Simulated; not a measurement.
Program: an electronic-structure code. Geometries: PBE0-D4/def2-TZVP. ΔE: electronic, gas phase. CCSD(T)/CBS adds triple-zeta CCSD(T) − MP2 to the extrapolated MP2 energy (def2 sets, frozen cores). One conformer a species, not always the lowest.

`[AlH2][CH]1O[SiH2]1` + `[SiH3]OCCCl` → `[AlH2][O]CCCl` + `[SiH3]C1O[SiH2]1`  (redistribution)

```csv
species,CCSD(T)/CBS(def2) energy (Eh)
`[AlH2][CH]1O[SiH2]1`,-647.28064
`[SiH3]OCCCl`,-904.37123
`[AlH2][O]CCCl`,-856.71096
`[SiH3]C1O[SiH2]1`,-694.95845
```

**Question.** Work out ΔE.

**Answer.** ΔE = (-856.71096) + (-694.95845) − (-647.28064) − (-904.37123) = -0.01754 Eh = -46.1 kJ/mol.

Largest T1 diagnostic among the species: 0.014.

In def2-TZVPP, CCSD(T) changes the Hartree–Fock value by −4.1 kJ/mol (the triples alone add −0.1 kJ/mol) and MP2 changes it by −4.9 kJ/mol.

Wall times of runs on species here: PBE0-D4/def2-TZVP vibrational analysis (3 runs), 2.2 to 3.1 min each. They ran on 2 to 4 threads of AMD EPYC 7B13 or Arm Neoverse V1. Shared hosts; development build.
